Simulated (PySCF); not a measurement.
Order these species by their calculated properties.

Species are written as SMILES; each is one conformer at its optimised geometry, gas phase, non-relativistic unless stated; the electronic structure was computed with PySCF and density fitting.

Dipoles, sizes and rotational constants follow the conformer. The torsions of the flexible species, by atom-mapped SMILES:
- `[SiH3:1]/[N:2]=[CH:3]\[C:4]1=[CH:5][CH2:6]1`: N2–C3–C4–C5 175°
- `[CH2:1]=[N:2][c:3]1[cH:4][c:5]([CH2:6][CH3:7])[n:8][nH:9]1`: C1–N2–C3–C4 1°, C4–C5–C6–C7 80°
- `[CH:1]#[C:2][CH2:3]/[CH:4]=[N:5]/[SiH3:6]`: C2–C3–C4–N5 -2°
- `[CH3:1]/[CH:2]=[CH:3]\[SiH2:4][C:5]#[N:6]`: C2–C3–Si4–C5 52°
- `[SiH3:1][CH2:2][S:3][SiH2:4][O:5][SiH3:6]`: Si1–C2–S3–Si4 77°, C2–S3–Si4–O5 33°, S3–Si4–O5–Si6 79°

Question: Rank by static isotropic polarisability, lowest first (PBE0/def2-SVPD at GFN2-xTB geometries).
A. `C=C1CC=N[SiH2]1`
B. `C(=N/[SiH3])/C#CC`
C. `C=Nc1cc(CC)n[nH]1`
D. `[SiH3]/N=C\C1=CC1`
E. `C#CC/C=N/[SiH3]`

Answer: A (76.2 au), E (81.1 au), D (83.7 au), B (85.9 au), C (97.2 au).

Question: Rank by HOMO energy, lowest first (PBE0/def2-SVPD at GFN2-xTB geometries).
A. `[SiH3]/N=C\C1=CC1`
B. `C/N=C/C#C[SiH3]`
C. `C/C=C\[SiH2]C#N`
D. `C=Nc1cc(CC)n[nH]1`

Answer: C (-8.06 eV), B (-7.60 eV), A (-7.04 eV), D (-6.80 eV).

By how much do the two ends of that ranking differ?

By 1.26 eV, between `C=Nc1cc(CC)n[nH]1` and `C/C=C\[SiH2]C#N`.

Question: Rank by electronic spatial extent ⟨r²⟩ about the centre of nuclear charge, lowest first (PBE0/def2-SVPD at GFN2-xTB geometries).
A. `C/C=C\[SiH2]C#N`
B. `C=C1CC=N[SiH2]1`
C. `C/N=C/C#C[SiH3]`
D. `[nH]1nc(cc1N=C)CC`

Answer: B (657 bohr²), A (822 bohr²), C (1396 bohr²), D (1413 bohr²).

Question: Rank by lowest triplet excitation (Tamm–Dancoff), highest first (TDA PBE0/def2-SVPD at GFN2-xTB geometries).
A. `C/C=C\[SiH2]C#N`
B. `C#CC/C=N/[SiH3]`
C. `[SiH3]/N=C\C1=CC1`
D. `[SiH3]CS[SiH2]O[SiH3]`
E. `C=NC1=CC(CC)=NN1`
F. `C#C[C@H]1NC[SiH2]1`

Answer: F (5.06 eV), D (4.59 eV), A (4.12 eV), B (3.67 eV), E (3.10 eV), C (2.76 eV).

By how much do the two ends of that ranking differ?

By 2.30 eV, between `C#C[C@H]1NC[SiH2]1` and `[SiH3]/N=C\C1=CC1`.

Question: Rank by HOMO–LUMO gap, lowest first (PBE0/def2-SVPD at GFN2-xTB geometries).
A. `[SiH2](/C=C\C)C#N`
B. `CC#C/C=N\[SiH3]`
C. `C(/C=N/C)#C[SiH3]`
D. `[SiH3]CS[SiH2]O[SiH3]`
E. `C#CC/C=N/[SiH3]`

Answer: B (5.56 eV), C (6.05 eV), D (6.22 eV), E (6.34 eV), A (7.08 eV).

By how much do the two ends of that ranking differ?

By 1.52 eV, between `C/C=C\[SiH2]C#N` and `CC#C/C=N\[SiH3]`.

Question: Rank by dipole moment, highest first (PBE0/def2-SVPD at GFN2-xTB geometries).
A. `C([SiH3])#C/C=N/C`
B. `C/C=C\[SiH2]C#N`
C. `[SiH3]/N=C\C1=CC1`
D. `C#CC/C=N/[SiH3]`
E. `C=Nc1cc(CC)n[nH]1`

Answer: B (3.91 D), C (2.31 D), E (2.15 D), D (1.77 D), A (1.40 D).

Timing: 9 timed runs behind this (TDDFT PBE0/def2-SVPD; inputs of 13 to 18 atoms) took 20 to 46 s of wall time each (median 26 s), on one thread of various Arm Neoverse and Intel Xeon processors. The hosts were shared with other jobs, which can slow a run.
